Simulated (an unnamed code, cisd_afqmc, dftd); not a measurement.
Species: C₄H₉N, charge 0, singlet. C4H9N (SMILES C1CCNC1).
B3LYP-D3(BJ)/def2-TZVP minimum from the unnamed code:
```xyz
14

C     -0.1538    -1.2681     0.1588
C      1.1857    -0.4897     0.1132
C      0.7617     0.9978     0.0519
N     -0.6181     1.0297    -0.4437
C     -1.2367    -0.1637     0.1421
H     -0.2535    -1.9131    -0.7156
H     -0.2351    -1.9054     1.0401
H      1.7598    -0.7622    -0.7736
H      1.8151    -0.6961     0.9797
H      0.7735     1.4323     1.0556
H      1.4102     1.6078    -0.5766
H     -0.6098     0.9361    -1.4541
H     -2.1333    -0.4434    -0.4104
H     -1.5420     0.0776     1.1645
```

Wanted: enthalpy of formation at 298 K (by atomisation, with harmonic B3LYP-D3(BJ) thermal terms and the atoms' measured values of the G2/97 table; no spin-orbit terms), in kcal/mol. Radicals and triplets start from unrestricted determinants; spin-orbit coupling is neglected. Correlated methods leave the cores frozen. No relativity. AFQMC is phaseless with a CISD trial state; ± is one standard error, without the phaseless bias. Outlying blocks are dropped, and bars are widened where a walk drifts. Over all cases where full CI ran beside it in this data, AFQMC minus full CI had a median of +0.1 mEh and passed +0.4 mEh in a tenth of the cases. CBS(X,Y): correlation extrapolated as X^-3, Hartree-Fock from the larger set. A bracket is a step between two methods taken in the basis named. For partners of very few electrons the exact lower level stands in for a higher one.

Measured: -0.9 kcal/mol, -3.6 kJ/mol (CRC Handbook, as tabulated in the package chemicals); atomic spin-orbit terms, which the calculations lack, would raise the computed values.

```
level                                                                      program  enthalpy of formation at 298 K (kcal/mol)  error against that value
-------------------------------------------------------------  -------------------  -----------------------------------------  ------------------------
HF/cc-pVTZ                                                                 unnamed                                      355.5                     356.4
PBE-D3(BJ)/def2-TZVPD                                              unnamed + dftd3                                      -31.0                     -30.1
PBE-D4/def2-TZVPD                                                  unnamed + dftd4                                      -30.5                     -29.6
PBE/def2-TZVPD                                                             unnamed                                      -24.3                     -23.4
r2SCAN-D3(BJ)/def2-TZVPD                                           unnamed + dftd3                                        1.1                       2.0
B3LYP-D4/def2-TZVPD                                                unnamed + dftd4                                       -0.4                       0.5
PBE0/def2-TZVPD                                                            unnamed                                       -6.0                      -5.1
AFQMC/CISD/cc-pVTZ                                                      cisd_afqmc                                 32.9 ± 0.6                      33.8
CCSD(T)/CBS(cc-pVTZ,cc-pVQZ) + [AFQMC/CISD - CCSD(T)]/cc-pVTZ  unnamed + cisd_afqmc                                  1.9 ± 0.6                       2.8
```
